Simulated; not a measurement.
Cost and result for the atomization energy of C5H7BCl2O2 (`CC1=CC(C)=[O+][B-](Cl)(Cl)O1`) (17 atoms, 17 bonds).

```xyz
17

C    -1.0625   -2.1280   -1.1396
C    -0.5000   -1.0487   -0.2941
C    -0.1104    0.1828   -0.7997
C     0.5593    1.0590    0.0415
C     1.1722    2.3230   -0.4305
O     0.7145    0.8114    1.2904
B    -0.0155   -0.3040    1.9577
Cl   -1.5832    0.3765    2.6325
Cl    1.0659   -1.0465    3.2069
O    -0.3679   -1.3421    0.9475
H    -0.4782   -3.0398   -0.9976
H    -1.0769   -1.8553   -2.1927
H    -2.0797   -2.3440   -0.8016
H    -0.2238    0.4068   -1.8487
H     1.0919    2.4372   -1.5095
H     2.2212    2.3515   -0.1280
H     0.6732    3.1603    0.0654
```

Total charge 0; spin multiplicity 1. All single points use the PBE0-D4/def2-TZVP geometry. Program: an electronic-structure code. All runs use 5 threads of an AMD EPYC 7R13 on a shared host and a share of an NVIDIA H100 80 GB. Times are those of one run each, without the atoms' runs, and a repeat can differ threefold. Electronic energies, without spin–orbit coupling; frozen cores. CCSD(T)/CBS adds CCSD(T) − MP2 in def2-TZVPP to the MP2 limit, and its time is that of the two runs behind it. T1 = 0.016. HSE06 is the plane-wave form, built on full-range PBE exchange.

CCSD(T)/CBS is a level of theory with its own doubt, some kJ/mol a heavy atom from the limit and from the frozen cores, so smaller differences don't rank the functionals.

```json
{"level": "HSE06-D4/def2-TZVPP", "functions": "430", "wall time": "8.5 s", "atomization (kcal/mol)": "1808.0", "difference from CCSD(T)/CBS": "31.3", "per bond": "1.8"}
{"level": "LDA (SPW92)/def2-TZVPP", "functions": "430", "wall time": "11 s", "atomization (kcal/mol)": "2080.4", "difference from CCSD(T)/CBS": "303.7", "per bond": "17.9"}
{"level": "CAM-B3LYP-D4/def2-TZVPP", "functions": "430", "wall time": "11 s", "atomization (kcal/mol)": "1789.5", "difference from CCSD(T)/CBS": "12.8", "per bond": "0.7"}
{"level": "ωB97X-V/def2-TZVPP", "functions": "430", "wall time": "12 s", "atomization (kcal/mol)": "1786.3", "difference from CCSD(T)/CBS": "9.6", "per bond": "0.6"}
{"level": "PBE0-D4/def2-TZVPP", "functions": "430", "wall time": "12 s", "atomization (kcal/mol)": "1806.5", "difference from CCSD(T)/CBS": "29.8", "per bond": "1.8"}
{"level": "PBE-QIDH/def2-TZVPP", "functions": "430", "wall time": "14 s", "atomization (kcal/mol)": "1787.1", "difference from CCSD(T)/CBS": "10.4", "per bond": "0.6"}
{"level": "CCSD(T)/def2-SVP", "functions": "183", "wall time": "15 s", "atomization (kcal/mol)": "1707.4", "difference from CCSD(T)/CBS": "-69.3", "per bond": "-4.1"}
{"level": "r2SCAN-D4/def2-TZVPP (with forces)", "functions": "430", "wall time": "15 s", "atomization (kcal/mol)": "1801.9", "difference from CCSD(T)/CBS": "25.2", "per bond": "1.5"}
{"level": "ωB97M-V/def2-TZVPP (with forces)", "functions": "430", "wall time": "15 s", "atomization (kcal/mol)": "1792.0", "difference from CCSD(T)/CBS": "15.3", "per bond": "0.9"}
{"level": "B97M-V/def2-TZVPP", "functions": "430", "wall time": "15 s", "atomization (kcal/mol)": "1796.5", "difference from CCSD(T)/CBS": "19.8", "per bond": "1.2"}
{"level": "MP2/def2-QZVPP", "functions": "806", "wall time": "21 s", "atomization (kcal/mol)": "1813.4", "difference from CCSD(T)/CBS": "36.7", "per bond": "2.2"}
{"level": "CCSD(T)/def2-TZVPP", "functions": "430", "wall time": "29 s", "atomization (kcal/mol)": "1732.7", "difference from CCSD(T)/CBS": "-44.0", "per bond": "-2.6"}
{"level": "CCSD(T)/CBS(def2)", "functions": "–", "wall time": "50 s", "atomization (kcal/mol)": "1776.7", "difference from CCSD(T)/CBS": "0.0", "per bond": "0.0"}
```

From PBE to PBE0 (25 % exact exchange), in def2-TZVPP and without D4, the atomization energy moves by −38.2 kcal/mol: exact exchange takes away binding that semilocal exchange gives to molecules. Leaving LDA and LC-ωPBE aside and taking each functional with its dispersion term where it has one, the values, not all of them listed here, spread over 125.6 kcal/mol, from BHLYP-D4 to PBE-D4. LDA lies +246.6 kcal/mol from PBE without D4, its usual overbinding. At CCSD(T), def2-SVP lies −69.4 kcal/mol from the extrapolated value and def2-TZVPP −44.1 kcal/mol: correlation converges slowly with the basis, and small sets miss more of it in the bonded molecule than in its fragments.
